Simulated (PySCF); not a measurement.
A GIAO shielding run with PySCF 2.14.0 with density-fitted response routines (density fitting, non-relativistic, gas phase) on 3,5-dimethyl-1,2-azaphosphinine (as named in the source), C6H8NP:

```
$ OMP_NUM_THREADS=1 python probes_run.py task.json out

{"job": {"kind": "nmr", "xc": "PBE0", "basis": "STO-3G", "pop": true}, "charge": 0, "multiplicity": 1}
C     -2.106209    -0.926790     0.028875
C     -0.953118     0.021553    -0.113105
C     -1.194329     1.374174    -0.427432
N     -0.283804     2.315496    -0.554858
P      1.341272     2.094120    -0.374075
C      1.492099     0.395514     0.000228
C      2.856657    -0.187239     0.234076
C      0.357681    -0.418225     0.082354
H     -1.837368    -1.941941    -0.298105
H     -2.431562    -0.997068     1.080756
H     -2.974205    -0.594506    -0.558830
H     -2.241304     1.679311    -0.586470
H      3.649313     0.562059     0.087904
H      2.949144    -0.576020     1.261426
H      3.054402    -1.025538    -0.453475
H      0.503256    -1.482032     0.315367
```

Hardware: 1 thread of an Intel Xeon Platinum 8375C, shared host. The job also computes population analyses, field gradients, ring-centre shieldings.

**Question.** How large is the calculation?

**Answer.** 66 electrons, 52 basis functions and 799 auxiliary functions.

**Question.** How long does it take, and how much memory does it need?

**Answer.** 5.3 s of wall time, with 13 SCF cycles and 5 response iterations; peak memory 0.51 GiB. Times on a shared host scatter by some tens of per cent.

**Question.** And these other runs on the same molecule and hardware: GIAO shielding at B3LYP/pcSseg-1; GIAO shielding at BLYP/pcSseg-1; GIAO shielding at PBE0/6-311+G(2d,p); GIAO shielding at PBE0/6-31G; GIAO shielding at PBE0/6-31G*?

**Answer.** B3LYP/pcSseg-1: 183 functions, 20 s; BLYP/pcSseg-1: 183 functions, 35 s; PBE0/6-311+G(2d,p): 272 functions, 43 s; PBE0/6-31G: 92 functions, 11 s; PBE0/6-31G*: 132 functions, 15 s.
